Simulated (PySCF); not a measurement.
## ORD: `C#C[C@@H](SC)[S@@](C)=O`, C5H8OS2

Geometry:
```json
{"atom": "C1", "x (Å)": "0.365", "y (Å)": "-0.136", "z (Å)": "2.424"}
{"atom": "C2", "x (Å)": "0.170", "y (Å)": "0.472", "z (Å)": "1.409"}
{"atom": "C3", "x (Å)": "0.005", "y (Å)": "1.130", "z (Å)": "0.154"}
{"atom": "S4", "x (Å)": "1.584", "y (Å)": "1.745", "z (Å)": "-0.523"}
{"atom": "C5", "x (Å)": "2.444", "y (Å)": "0.165", "z (Å)": "-0.745"}
{"atom": "S6", "x (Å)": "-0.774", "y (Å)": "-0.086", "z (Å)": "-1.091"}
{"atom": "C7", "x (Å)": "-2.408", "y (Å)": "-0.095", "z (Å)": "-0.237"}
{"atom": "O8", "x (Å)": "-0.961", "y (Å)": "0.672", "z (Å)": "-2.320"}
{"atom": "H9", "x (Å)": "0.511", "y (Å)": "-0.631", "z (Å)": "3.337"}
{"atom": "H10", "x (Å)": "-0.647", "y (Å)": "2.002", "z (Å)": "0.213"}
{"atom": "H11", "x (Å)": "3.466", "y (Å)": "0.406", "z (Å)": "-1.017"}
{"atom": "H12", "x (Å)": "1.967", "y (Å)": "-0.395", "z (Å)": "-1.544"}
{"atom": "H13", "x (Å)": "2.423", "y (Å)": "-0.389", "z (Å)": "0.189"}
{"atom": "H14", "x (Å)": "-2.839", "y (Å)": "0.899", "z (Å)": "-0.270"}
{"atom": "H15", "x (Å)": "-2.264", "y (Å)": "-0.428", "z (Å)": "0.784"}
{"atom": "H16", "x (Å)": "-3.048", "y (Å)": "-0.788", "z (Å)": "-0.774"}
```

Method used: TDDFT wB97X-D/def2-SVPD circular dichroism and optical rotation, one conformer, gas phase in PySCF. Geometry: GFN2-xTB.

The molecule is flexible and this is one conformer; a measurement averages over conformers.

Stereocentres: C3 S, S6 R.

Task: What is the specific rotation at 633, 589.3, 546, 436, 405, 365, 355 nm?

Result: [α] in deg dm⁻¹ (g/mL)⁻¹:
```
λ (nm)  origin-invariant length gauge  modified velocity gauge  length gauge (centre of mass)  isotropic polarisability (au)
   633                          -51.2                    -61.0                          -51.4                          107.8
 589.3                          -60.9                    -72.6                          -61.1                          108.3
   546                          -73.7                    -87.9                          -74.0                          108.9
   436                         -136.5                   -162.7                         -137.1                          111.6
   405                         -171.4                   -204.2                         -172.2                          112.9
   365                         -245.1                   -291.5                         -246.2                          115.2
   355                         -272.2                   -323.6                         -273.6                          116.0
```

Task: And for the mirror image at 589.3 nm?

Result: +60.9 deg dm⁻¹ (g/mL)⁻¹ (origin-invariant length gauge): the same size and the opposite sign.

Task: What is the molar rotation [Φ] = [α]·M/100 of the geometry above at 589.3 nm?

Result: With M = 148.24 g/mol, -90.2 deg cm² dmol⁻¹ (origin-invariant length gauge).

The first excitation lies at 5.19 eV (239 nm) with R = -8.8 × 10⁻⁴⁰ esu² cm² (velocity form).

Run time: the PySCF run behind this (16 atoms in its input) took 3.8 min of wall time on one thread of Arm Neoverse N1, with a peak memory of 1.1 GiB. The host was shared with other jobs, which can slow a run.
